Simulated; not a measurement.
The numbers below are computed, except where a source is named.
Species: Fm+. Configuration: [Rn] 5f12 7s1. Code: a radial shooting solver on a logarithmic mesh with Libxc functionals. Model: scalar-relativistic Kohn-Sham, PBE, spin-unpolarised, spherical densities, point nucleus; hard spherical wall at 12 bohr.

Radial electron density D(r) = 4 pi r^2 rho(r):

| r (bohr) | D(r) (e/bohr) |
|---|---|
| 0.0008127 | 27.76 |
| 0.001119 | 40.32 |
| 0.001541 | 57.17 |
| 0.002123 | 78.44 |
| 0.002923 | 102.9 |
| 0.004026 | 126.9 |
| 0.005544 | 144.3 |
| 0.007634 | 148.7 |
| 0.01051 | 139.3 |
| 0.01448 | 128.9 |
| 0.01994 | 140.7 |
| 0.02746 | 178.7 |
| 0.03781 | 201.8 |
| 0.05207 | 176.2 |
| 0.07171 | 162.1 |
| 0.09876 | 195.0 |
| 0.136 | 167.8 |
| 0.1873 | 126.8 |
| 0.2579 | 147.5 |
| 0.3552 | 95.50 |
| 0.4891 | 52.82 |
| 0.6736 | 48.75 |
| 0.9277 | 29.84 |
| 1.278 | 16.46 |
| 1.759 | 7.462 |
| 2.423 | 2.215 |
| 3.336 | 0.6200 |
| 4.595 | 0.1874 |
| 6.328 | 0.02986 |
| 8.714 | 0.001393 |

D(r) has 5 maxima, at r = 0.00710, 0.0372, 0.106, 0.256, 0.560 bohr, and minima at 0.0151, 0.0662, 0.184, 0.538 bohr, inside which lie 1.82, 10.74, 30.28, 64.28 electrons.

Run time: the run behind this needed 0.27 s of wall time on one thread (processor not recorded).
